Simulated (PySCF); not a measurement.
**Magnetisability: `O1C=CC(F)(F)C=C1`, C₅H₄F₂O**

Molfile (atoms numbered from 1):
```
C5H4F2O
     RDKit          3D

 12 12  0  0  0  0  0  0  0  0999 V2000
   -0.6977   -1.9694   -0.8630 F   0  0  0  0  0  0  0  0  0  0  0  0
   -0.4466   -1.0228    0.1114 C   0  0  0  0  0  0  0  0  0  0  0  0
   -0.8837   -1.6512    1.2617 F   0  0  0  0  0  0  0  0  0  0  0  0
    1.0114   -0.7274    0.1958 C   0  0  0  0  0  0  0  0  0  0  0  0
    1.4671    0.5143    0.0506 C   0  0  0  0  0  0  0  0  0  0  0  0
    0.6981    1.5978   -0.1810 O   0  0  0  0  0  0  0  0  0  0  0  0
   -0.6324    1.3958   -0.2683 C   0  0  0  0  0  0  0  0  0  0  0  0
   -1.2345    0.2160   -0.1434 C   0  0  0  0  0  0  0  0  0  0  0  0
    1.6725   -1.5562    0.3790 H   0  0  0  0  0  0  0  0  0  0  0  0
    2.5141    0.7722    0.1064 H   0  0  0  0  0  0  0  0  0  0  0  0
   -1.1646    2.3166   -0.4541 H   0  0  0  0  0  0  0  0  0  0  0  0
   -2.3025    0.1136   -0.2211 H   0  0  0  0  0  0  0  0  0  0  0  0
  1  2  1  0
  2  3  1  0
  2  4  1  0
  4  5  2  0
  5  6  1  0
  6  7  1  0
  7  8  2  0
  8  2  1  0
  4  9  1  0
  5 10  1  0
  7 11  1  0
  8 12  1  0
M  END
```

The calculation used GIAO wB97X-D/pcSseg-1 magnetisability, rotational g tensor and spin-rotation constants, non-relativistic, gas phase (PySCF). Geometry: GFN2-xTB.

What are the magnetisability and the molar susceptibility?

Isotropic -956 × 10⁻³⁰ J/T², or -57.6 × 10⁻⁶ cm³/mol; principal values -1175, -890, -804 × 10⁻³⁰ J/T², anisotropy 336 × 10⁻³⁰ J/T² (root of half the summed squared differences of the principal values). The susceptibility is in cgs units.

Split it along the inertial axes a, b, c into diamagnetic and paramagnetic parts about the centre of mass, with the quadrupole moment.


```csv
axis,χ (10⁻⁶ cm³/mol),diamagnetic (10⁻⁶ cm³/mol),paramagnetic (10⁻⁶ cm³/mol),summed x² of all electrons (Å²),quadrupole Θ (D Å)
a,-53.6,-383.0,329.4,129.2,-4.73
b,-48.4,-680.1,631.7,59.1,+12.03
c,-70.7,-798.9,728.1,31.1,-7.30
```
Anisotropies 2χaa − χbb − χcc = +12.0 and 2χbb − χaa − χcc = +27.4 × 10⁻⁶ cm³/mol. Θ is traceless in Buckingham's convention.

And the rotational g tensor?


| axis | rotational constant (GHz) | g | nuclear part | electronic part |
| --- | --- | --- | --- | --- |
| a | 3.8900 | -0.0397 | 0.5623 | -0.6020 |
| b | 1.8080 | -0.0312 | 0.5054 | -0.5366 |
| c | 1.5740 | -0.0023 | 0.5362 | -0.5384 |

Asymmetric top; isotopes 12C, 19F, 1H, 16O; no vibrational averaging.

Time and hardware: the PySCF run behind this (12 atoms in its input) took 40 s on one thread of Arm Neoverse N1, with a peak memory of 0.76 GiB. The host was shared with other jobs, which can slow a run.
